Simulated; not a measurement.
# Match the barriers

Saddle point of CH₆BClO, closed shell (BH₂Cl ([BH2][Cl]) + CH₄O ([CH3][OH]) → CH₅BO ([BH2][O][CH3]) + HCl; bonds formed: Cl2–H5; dative contacts that become bonds: B1–O6; bonds broken: B1–Cl2, H5–O6), PBE0-D4/def2-TZVP structure:

B1  (-0.826, -0.411, -0.827)
Cl2  (-0.178, 1.589, -1.731)
H3  (-0.053, -1.212, -1.257)
H4  (-1.980, -0.389, -1.109)
H5  (-0.315, 1.228, -0.292)
O6  (-0.503, 0.196, 0.461)
C7  (0.734, -0.180, 1.069)
H8  (1.569, 0.009, 0.388)
H9  (0.702, -1.240, 1.321)
H10  (0.851, 0.410, 1.977)
(Å)

Computed with an electronic-structure code (basis: def2-TZVPP, with def2-QZVPP for the basis limit); correlated methods freeze the cores. B3LYP uses VWN-RPA correlation. Extrapolation: Hartree–Fock as exp(−7.88 √X), correlation as X^−2.97. Four methods, as single points on the PBE0-D4 structures, gave these electronic barriers from the start structure: 0.700, 0.820, 0.895, 1.178 eV.

Q: The methods were, in alphabetical order, B3LYP-D4, BLYP-D4, HF, MP2. Which gave which? (A judgement: the text doesn't fix the answer.)

A: By the calculation: BLYP-D4 0.700; B3LYP-D4 0.820; MP2 0.895; HF 1.178 eV. For comparison, CCSD(T) at an estimated basis limit (MP2 extrapolated from triple and quadruple zeta, plus CCSD(T) − MP2 in triple zeta) gives 0.929 eV.

The T1 diagnostic stays at or below 0.012.

The step is the kind of ligand exchange by which a precursor binds to a hydroxyl group, or is hydrolysed, in atomic layer deposition of oxides.

Labels in which every atom is bracketed show which atoms are joined, not bond orders.

For scale, one of the runs: CCSD(T)/def2-TZVPP, 219 basis functions (an equivalent command: `dft run in.yaml --threads 4`). The run took 65 s on 4 CPU threads (shared host), with 3.4 GiB of host memory at its peak.
